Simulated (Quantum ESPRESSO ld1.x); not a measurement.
ld1.x (Quantum ESPRESSO 7.5) input

```
 &input
    zed=98.0,
    iswitch=1,
    rel=1,
    lsd=1,
    dft='PW',
    config='[Xe] 4f14 5d10 5f10 6s1.75 6p6 7s1 6f0.25',
    verbosity='high',
    prefix='ld1',
    max_out_wfc=37,
    file_charge='ld1.rho',
 /
```

Command: `OMP_NUM_THREADS=1 ld1.x < ld1.in > ld1.out`

Output (excerpt):

```
     Program LD1 v.7.5 starts

     --------------------------- All-electron run ----------------------------

     scalar relativistic calculation

     atomic number is 98.00
     dft =PW   lsd =1 sic =0 latt =0  beta=0.20 tr2=1.0E-14
     Exchange-correlation= PW
                           (   1   4   0   0   0   0   0)
     mesh =2149 r(mesh) =  99.38811 a.u. xmin = -8.00 dx = 0.00800
     1 Ry =  13.60569312 eV, c = 137.03599908

     n l     nl                  e(Ry)          e(Ha)          e(eV)
     1 0     1S 1( 1.00)   -9977.162273997   -4988.581136999-135746.2081383
     2 0     2S 1( 1.00)   -1912.612424168    -956.306212084 -26022.4177065
     2 1     2P 1( 3.00)   -1548.660251896    -774.330125948 -21070.5961391
     3 0     3S 1( 1.00)    -492.926340929    -246.463170465  -6706.6045269
     3 1     3P 1( 3.00)    -393.510657667    -196.755328834  -5353.9852488
     4 0     4S 1( 1.00)    -130.505222870     -65.252611435  -1775.6140133
     4 1     4P 1( 3.00)     -98.154342210     -49.077171105  -1335.4578588
     3 2     3D 1( 5.00)    -316.142325787    -158.071162893  -4301.3354678
     5 0     5S 1( 1.00)     -30.315435727     -15.157717864   -412.4625154
     5 1     5P 1( 3.00)     -20.000962999     -10.000481500   -272.1269647
     4 2     4D 1( 5.00)     -68.726786393     -34.363393197   -935.0755650
     4 3     4F 1( 7.00)     -38.567286484     -19.283643242   -524.7346645
     5 2     5D 1( 5.00)     -10.038788204      -5.019394102   -136.5846716
     5 3     5F 1( 7.00)      -1.048230975      -0.524115488    -14.2619090
     6 0     6S 1( 1.00)      -4.897218211      -2.448609105    -66.6300481
     6 1     6P 1( 3.00)      -2.496259852      -1.248129926    -33.9633455
     7 0     7S 1( 1.00)      -0.825153855      -0.412576928    -11.2267901
     6 3     6F 1( 0.25)      -0.133445466      -0.066722733     -1.8156181
     1 0     1S 2( 1.00)   -9977.159656538   -4988.579828269-135746.1725260
     2 0     2S 2( 1.00)   -1912.608720265    -956.304360132 -26022.3673123
     2 1     2P 2( 3.00)   -1548.656754329    -774.328377165 -21070.5485523
     3 0     3S 2( 1.00)    -492.888573259    -246.444286629  -6706.0906716
     3 1     3P 2( 3.00)    -393.471171752    -196.735585876  -5353.4480156
     4 0     4S 2( 1.00)    -130.476260690     -65.238130345  -1775.2199628
     4 1     4P 2( 3.00)     -98.127137625     -49.063568812  -1335.0877216
     3 2     3D 2( 5.00)    -316.109925566    -158.054962783  -4300.8946404
     5 0     5S 2( 1.00)     -30.196410120     -15.098205060   -410.8430895
     5 1     5P 2( 3.00)     -19.853628555      -9.926814278   -270.1223775
     4 2     4D 2( 5.00)     -68.696863879     -34.348431939   -934.6684484
     4 3     4F 2( 7.00)     -38.526665747     -19.263332873   -524.1819912
     5 2     5D 2( 5.00)      -9.868345967      -4.934172984   -134.2656869
     5 3     5F 2( 3.00)      -0.879893735      -0.439946867    -11.9715641
     6 0     6S 2( 0.75)      -4.735389071      -2.367694535    -64.4282505
     6 1     6P 2( 3.00)      -2.371730054      -1.185865027    -32.2690313
     7 0     7S 2( 0.00)      -0.750869576      -0.375434788    -10.2161010
     6 3     6F 2( 0.00)      -0.122144831      -0.061072415     -1.6618651

     final scf error:  2.1E-15 reached in  37 iterations

     Etot =  -65858.012656 Ry,  -32929.006328 Ha, -896043.909887 eV
     Total magnetization:    5.50 Bohr mag.

     Ekin =   79967.320648 Ry,   39983.660324 Ha, 1088010.824601 eV
     Encl = -169022.775103 Ry,  -84511.387552 Ha,-2299672.008852 eV
     Eh   =   24226.061200 Ry,   12113.030600 Ha,  329612.354264 eV
     Exc  =   -1028.619400 Ry,    -514.309700 Ha,  -13995.079900 eV
```

Run on one thread of a shared host, so times are rough (Intel(R) Xeon(R) Processor @ 2.60GHz): 1.2 s of CPU time, 1.3 s wall, 37 iterations on 2149 mesh points.
